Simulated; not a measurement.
## Nudged elastic band run: Zn12Pd

input.yaml

```yaml
crystal:
  lattice:
    - [5.32, 0.0, 0.0]
    - [2.66, 4.607255, 0.0]
    - [0.0, 0.0, 16.93696]
  atoms:
    - { symbol: Zn, position: [0.0, 0.0, 0.0590425] }
    - { symbol: Zn, position: [0.5, 0.0, 0.0590425] }
    - { symbol: Zn, position: [0.0, 0.5, 0.0590425] }
    - { symbol: Zn, position: [0.5, 0.5, 0.0590425] }
    - { symbol: Zn, position: [-0.17095305, 0.32944616, 0.20455853] }
    - { symbol: Zn, position: [0.33396834, 0.33479666, 0.19776054] }
    - { symbol: Zn, position: [-0.16696902, 0.83241988, 0.20039445] }
    - { symbol: Zn, position: [0.32954498, 0.82894361, 0.20398188] }
    - { symbol: Zn, position: [0.01112904, 0.00808772, 0.37068483] }
    - { symbol: Zn, position: [0.49486141, 0.02602564, 0.32977211] }
    - { symbol: Zn, position: [0.02619681, 0.49514626, 0.33131349] }
    - { symbol: Zn, position: [0.51316022, 0.50999195, 0.37428236] }
    - { symbol: Pd, position: [0.75916765, 0.76845555, 0.44795303] }
basis:
  ecutwfc: 420.0
kpoints:
  mp_grid: { grid: [5, 5, 1] }
hamiltonian:
  xc: pbe
scf:
  occupations: { method: fermi_dirac, width: 0.15 }
  lower_state_search: "off"
neb:
  images: 5
  f_tol: 0.05
  initial_path: linear
  max_iterations: 56
  optimiser: fire
  spring: 10.0
  constraints: [{ sites: [0, 1, 2, 3] }]
  final_atoms:
    - { symbol: Zn, position: [0.0, 0.0, 0.0590425] }
    - { symbol: Zn, position: [0.5, 0.0, 0.0590425] }
    - { symbol: Zn, position: [0.0, 0.5, 0.0590425] }
    - { symbol: Zn, position: [0.5, 0.5, 0.0590425] }
    - { symbol: Zn, position: [-0.17045501, 0.32894359, 0.20398188] }
    - { symbol: Zn, position: [0.33303099, 0.33241986, 0.20039445] }
    - { symbol: Zn, position: [-0.16603165, 0.83479664, 0.19776054] }
    - { symbol: Zn, position: [0.32904696, 0.82944614, 0.20455853] }
    - { symbol: Zn, position: [0.01316023, 0.00999193, 0.37428236] }
    - { symbol: Zn, position: [0.52619682, -0.00485376, 0.33131349] }
    - { symbol: Zn, position: [-0.00513858, 0.52602562, 0.32977211] }
    - { symbol: Zn, position: [0.51112905, 0.5080877, 0.37068483] }
    - { symbol: Pd, position: [1.25916766, 0.26845553, 0.44795303] }
  order_check: true
```

Launched with:

```bash
$ dft run input.yaml --threads 4 --pin off --max-ram 10240MiB --backend cpu --events-out ev --progress --plain --runs-dir out
```

Output, in part (warnings, iteration lines):

```
NEB end point (image 0): max|allowed force component| = 1.179e-2 eV/Å (the criterion of neb.relax_end_points is 1.000e-2)
NEB end point (image 6): max|allowed force component| = 1.180e-2 eV/Å (the criterion of neb.relax_end_points is 1.000e-2)
NEB iter   1: max|band force component| = 8.328e0 eV/Å  barrier→ = 1.5122 eV  barrier← = 1.5122 eV  Δτ_max = 0.1200 Å  (56 SCF iters)
NEB iter   2: max|band force component| = 2.140e0 eV/Å  barrier→ = 0.5590 eV  barrier← = 0.5590 eV  Δτ_max = 0.1444 Å  (34 SCF iters)
NEB iter   3: max|band force component| = 1.390e0 eV/Å  barrier→ = 0.5631 eV  barrier← = 0.5631 eV  Δτ_max = 0.0050 Å  (38 SCF iters)
NEB iter   4: max|band force component| = 1.342e0 eV/Å  barrier→ = 0.5470 eV  barrier← = 0.5470 eV  Δτ_max = 0.0098 Å  (23 SCF iters)
NEB iter   5: max|band force component| = 1.242e0 eV/Å  barrier→ = 0.5179 eV  barrier← = 0.5179 eV  Δτ_max = 0.0143 Å  (26 SCF iters)
NEB iter   6: max|band force component| = 1.082e0 eV/Å  barrier→ = 0.4814 eV  barrier← = 0.4814 eV  Δτ_max = 0.0182 Å  (28 SCF iters)
NEB iter   7: max|band force component| = 8.557e-1 eV/Å  barrier→ = 0.4447 eV  barrier← = 0.4447 eV  Δτ_max = 0.0212 Å  (28 SCF iters)
NEB iter   8: max|band force component| = 5.598e-1 eV/Å  barrier→ = 0.4152 eV  barrier← = 0.4152 eV  Δτ_max = 0.0227 Å  (28 SCF iters)
[... lines left out ...]
NEB iter  56: max|band force component| = 2.029e-1 eV/Å  barrier→ = -0.0020 eV  barrier← = -0.0020 eV  CI = image 1  Δτ_max = 0.0037 Å  (16 SCF iters)
Error: NEB band did not converge after 56 iterations: max|band force component| = 2.03e-1 eV/Å (threshold 5.0e-2); raise `neb.max_iterations` in a new run, which can start from the last band evaluated (`neb.initial_path`, with `crystal.atoms` and `neb.final_atoms` set to its first and last images), …
```

The run ended unconverged. The band didn't meet its force threshold, so its energies are provisional: the largest band force was still 0.20 eV/Å, and over the last iterations the top stayed at 0.00 eV. Inner images lie below an end point, which means an intermediate or an end that isn't the lowest structure nearby. Limits of this set-up: coarse k mesh, thin slab, slab without dipole correction.

Final band:

| image | path coordinate (Å) | energy (eV) |
| --- | --- | --- |
| 0 | 0.00 | 0.000 |
| 1 | 0.45 | -0.002 |
| 2 | 1.60 | -0.118 |
| 3 | 2.76 | -0.295 |
| 4 | 3.92 | -0.238 |
| 5 | 5.06 | -0.078 |
| 6 | 6.21 | 0.000 |

Time of the run: 50 min on 4 threads of Intel(R) Xeon(R) Platinum 8488C (Sapphire Rapids) (shared host), peak memory 3.7 GiB.
